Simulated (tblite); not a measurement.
Species: C5H9OSi (doublet state).
Geometry (GFN2-xTB, Å), atoms numbered from 1 in this order:
```xyz
16
C5H9OSi angstrom
O     -2.5201   -1.1255    0.3745
C     -1.7364   -0.0174    0.0049
C     -0.3340   -0.0110    0.6321
C      0.5076   -1.1148    0.0886
C      1.6487   -0.7631   -0.5853
C      1.9455    0.5916   -0.6648
Si     0.6529    1.5885    0.2284
H     -2.0741   -1.9283    0.0835
H     -2.2953    0.8553    0.3500
H     -1.6431    0.0414   -1.0893
H     -0.4763   -0.1661    1.7068
H      0.2193   -2.1474    0.2265
H      2.2892   -1.5145   -1.0273
H      2.8250    0.9365   -1.1812
H     -0.1137    2.5163   -0.6101
H      1.0970    2.2674    1.4512
```

Calculated harmonic vibrations of the isolated species, GFN2-xTB (tblite), most abundant isotopes, no scaling. The method is semi-empirical: single wavenumbers can be off by several per cent or more. Modes of hydrogen on silicon can be 10 to 20 % off. One conformer, not necessarily the lowest. Open shells enter through the occupations alone, without spin polarisation, and single modes of such species can be off by tens of per cent.

Harmonic wavenumbers (cm⁻¹): 43.5, 108.5, 194.5, 274.4, 342.6, 361.0, 438.1, 464.6, 484.3, 518.5, 629.4, 632.1, 664.3, 717.4, 760.8, 795.2, 828.7, 902.0, 903.6, 1021.7, 1039.2, 1073.8, 1093.4, 1125.1, 1146.0, 1192.7, 1251.8, 1269.4, 1318.4, 1346.8, 1375.8, 1458.7, 1482.2, 2212.8, 2233.3, 2870.8, 2921.6, 2976.9, 3050.0, 3063.8, 3104.1, 3548.5.

A = 3911, B = 1614, C = 1234 MHz; mass 113.042 u (most abundant isotopes); point group C1, symmetry number 1; spin multiplicity 2.

**Question.** What is the zero-point energy?

**Answer.** Half the sum of the wavenumbers: 26620 cm⁻¹ = 318.45 kJ/mol.

**Question.** Entropy at 273.15 K, 1 bar (ideal gas, RRHO, classical rotation)?

**Answer.** Translation 166.00, rotation 116.54, vibration 76.18, spin (R ln 2) 5.76: S = 364.5 J/(mol K).

**Question.** And Cp and H(273.15 K) − H(0)?

**Answer.** Cp = 129.00 J/(mol K), of which vibrations give 95.74 (their classical limit is 42 R = 349.2); H(273.15 K) − H(0) = 20.73 kJ/mol without the zero-point energy, 11.64 from vibrations.

**Question.** What must be added to the electronic energy to get the Gibbs energy at 273.15 K and 1 bar?

**Answer.** ZPE + [H(273.15 K) − H(0)] − T·S = 318.45 + 20.73 − 99.56 = 239.62 kJ/mol.

**Question.** Which modes carry the vibrational entropy at 273.15 K?

**Answer.** 43.5 cm⁻¹: 20.58; 108.5 cm⁻¹: 13.08; 194.5 cm⁻¹: 8.47; 274.4 cm⁻¹: 5.94; 342.6 cm⁻¹: 4.45; 361.0 cm⁻¹: 4.12 J/(mol K); the other 36 give 19.54 together.

**Question.** Blend soft modes into free rotors: weight 1/[1 + (100 cm⁻¹/ν̃)⁴] for the oscillator and the rest for a rotor with moment μB/(μ + B), μ = h/(8π²ν), B = 10⁻⁴⁴ kg m². What vibrational entropy results?

**Answer.** 70.16 J/(mol K) in place of 76.18, which changes −T·S at 273.15 K by +1.64 kJ/mol.

Hindered rotation and anharmonicity are outside this model. Other conformers, if any are populated, would add a mixing term that is left out. The structure is chiral; the term R ln 2 for an equal mix with its mirror image is left out.

Run time: the GFN2-xTB harmonic vibrations run behind this (16 atoms in its input) took 0.53 s of wall time on one thread of Arm Neoverse V1. The host was shared with other jobs.
